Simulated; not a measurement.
Calculated with an electronic-structure code (gas phase, PBE0-D4/def2-TZVP geometries, no zero-point term in ΔE). CBS: MP2 limit from def2 TZ/QZ plus the TZ coupled-cluster correction, frozen cores. This one scheme is used for every species. Functionals use def2-TZVPP. HSE06 is defined as in plane-wave codes. Elements past krypton have def2 core potentials. For Mo outer-core shells are correlated without core-valence functions, which leaves a few kJ/mol of doubt a bond. One conformer a species, not always the lowest.

Consider the formal exchange of groups at a Mo–N bond: `[NH2][Mo]([NH2])(=[S])=[S]` + CH₄ → `[CH3][Mo]([NH2])(=[S])=[S]` + NH₃.

`[NH2][Mo]([NH2])(=[S])=[S]`:

Cartesian coordinates in Å:
```
N 1.566 0.417 0.329
Mo -0.071 0.044 -0.598
N -1.453 -0.486 0.620
S -0.693 1.813 -1.555
S 0.281 -1.558 -1.917
H 1.818 1.328 0.678
H 2.281 -0.272 0.505
H -1.633 -1.443 0.884
H -2.096 0.158 1.055
```

CH₄:

```xyz
5

C     0.000    0.000    0.000
H     0.691    0.842    0.001
H     0.194   -0.628   -0.869
H    -1.024    0.371   -0.041
H     0.139   -0.585    0.909
```

`[CH3][Mo]([NH2])(=[S])=[S]`:

Cartesian coordinates in Å:
```
C 0.109 -0.388 -1.492
Mo 0.076 -0.459 0.604
N -0.283 1.313 1.201
S -1.463 -1.802 1.092
S 1.984 -1.130 1.169
H 0.894 0.302 -1.812
H -0.863 -0.041 -1.851
H 0.312 -1.382 -1.895
H 0.436 1.952 1.510
H -1.203 1.632 1.474
```

NH₃:

Cartesian coordinates in Å:
```
N -0.017 0.279 0.039
H -0.829 -0.083 -0.447
H 0.795 0.026 -0.510
H 0.051 -0.222 0.917
```

Question: Is it downhill or uphill in electronic energy at CCSD(T)/CBS, and by how much? (Estimate.)

Answer: the program gave: Uphill: ΔE = +63.1 kJ/mol.

Question: What do these levels give: PBE0-D4, r2SCAN0-D4, PBE-QIDH, PBE, PBE0, HSE06, BHLYP, HF/def2-SVP, MP2/def2-SVP, MP2/def2-TZVPP, CCSD/def2-TZVPP, SCS-MP2/def2-QZVPP? (Best estimate.)

Answer: The calculation gave: PBE0-D4 70.0, r2SCAN0-D4 71.1, PBE-QIDH 68.5, PBE 74.7, PBE0 70.4, HSE06 70.4, BHLYP 71.6, HF/def2-SVP 73.4, MP2/def2-SVP 82.3, MP2/def2-TZVPP 69.7, CCSD/def2-TZVPP 60.5, SCS-MP2/def2-QZVPP 67.7 kJ/mol.

Largest T1 diagnostic among the species: 0.025, so the coupled-cluster value is less sure than usual.

From BLYP to BHLYP (50 % exact exchange), in def2-TZVPP and without D4, ΔE moves by −7.6 kJ/mol. Leaving LDA and LC-ωPBE aside and taking each functional with its dispersion term where it has one, the values, not all of them listed here, spread over 13.1 kJ/mol, from ωB97M-V to BLYP-D4. LDA lies +3.8 kJ/mol from PBE without D4.

Wall times of runs on species here (4 to 10 atoms): BLYP-D4/def2-TZVPP single point (4 runs), 0.25 to 3.1 s each on 2 to 4 threads; LC-wPBE/def2-TZVPP single point (2 runs), 0.75 to 4.1 s each on 2 to 4 threads; B97M-V/def2-TZVPP single point (4 runs), 1 to 14 s each on 2 to 4 threads; wB97M-V/def2-TZVPP single point (4 runs), 0.9 to 18 s each on 2 to 4 threads; MP2/def2-QZVPP single point (2 runs), 31 to 36 s each on 4 threads; CCSD(T)/def2-TZVPP single point (4 runs), 0.55 s to 6.8 min each on 2 to 4 threads. They ran on various AMD EPYC and Arm Neoverse processors (where recorded). Some hosts were shared, and the program was a development build.
